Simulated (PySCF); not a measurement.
Match the calculated data to a structure.

All candidates are C5H3F2N.

* UV, strongest line: among the 8 lowest singlet transitions: S6 at 7.53 eV (165 nm, f = 0.486) [TDDFT CAM-B3LYP/def2-SVPD]
* Dipole: 2.07 D [CAM-B3LYP/def2-SVPD]
* Triplet: lowest triplet excitation (Tamm–Dancoff): 4.33 eV [TDA CAM-B3LYP/def2-SVPD]
* Polarisability: 62.0 au [CAM-B3LYP/def2-SVPD]
* Rotational structure: rotational constants A, B, C: 4.003, 1.784, 1.234 GHz [GFN2-xTB]
* UV, first state: lowest singlet excitation: 5.70 eV (218 nm, f = 0.031) [TDDFT CAM-B3LYP/def2-SVPD]

Electronic properties: PySCF, gas phase, density fitting. Levels stand in brackets. Geometry: GFN2-xTB; no solvent, vibrations or thermal averaging.

Question: Which candidate is it?
A. `Fc1cncc(F)c1`
B. `C=C(F)/C(F)=C\C#N`
C. `N#C[C@@]1(F)C/C1=C/F`
D. `Fc1ccnc(F)c1`
E. `Fc1ccc(F)nc1`

Answer: D. It is `Fc1ccnc(F)c1`. Numbering: `[F:1][c:2]1[cH:3][cH:4][n:5][c:6]([F:7])[cH:8]1`. Its formula, C5H3F2N, gives 4 degrees of unsaturation: 1 ring and 3 π bonds in the structure found (Kekulé form). The optimised geometry has point group Cs and is an asymmetric top.

The others, at the same levels:
- `N#C[C@@]1(F)C/C1=C/F` fails: its computed lowest singlet excitation is 6.28 eV (197 nm, f = 0.000) (against 5.70 eV), strongest line among the 8 lowest singlet transitions is S2 at 6.76 eV (183 nm, f = 0.301) (against S6 at 7.53 eV) and rotational constant A is 2.887 GHz (against 4.003 GHz).
- `Fc1ccc(F)nc1` fails: its computed lowest singlet excitation is 5.31 eV (234 nm, f = 0.075) (against 5.70 eV), lowest triplet excitation (Tamm–Dancoff) is 4.10 eV (against 4.33 eV) and rotational constant A is 5.878 GHz (against 4.003 GHz).
- `Fc1cncc(F)c1` fails: its computed lowest singlet excitation is 5.13 eV (241 nm, f = 0.004) (against 5.70 eV) and dipole moment is 0.77 D (against 2.07 D).
- `C=C(F)/C(F)=C\C#N` fails: its computed lowest singlet excitation is 5.22 eV (238 nm, f = 0.667) (against 5.70 eV), lowest triplet excitation (Tamm–Dancoff) is 2.86 eV (against 4.33 eV) and static isotropic polarisability is 71.6 au (against 62.0 au).

Each candidate is one conformer, not necessarily the lowest. The conformers computed, where there is a choice (atom-mapped SMILES and torsion angles):
- `[CH2:1]=[C:2]([F:3])/[C:4]([F:5])=[CH:6]\[C:7]#[N:8]`: C1–C2–C4–F5 0°

Run times: 5 timed runs behind this (TDDFT CAM-B3LYP/def2-SVPD; inputs of 11 atoms) needed 25 to 34 s of wall time each (median 30 s), on one thread of Arm Neoverse V2 (where recorded). Some hosts were shared with other jobs.
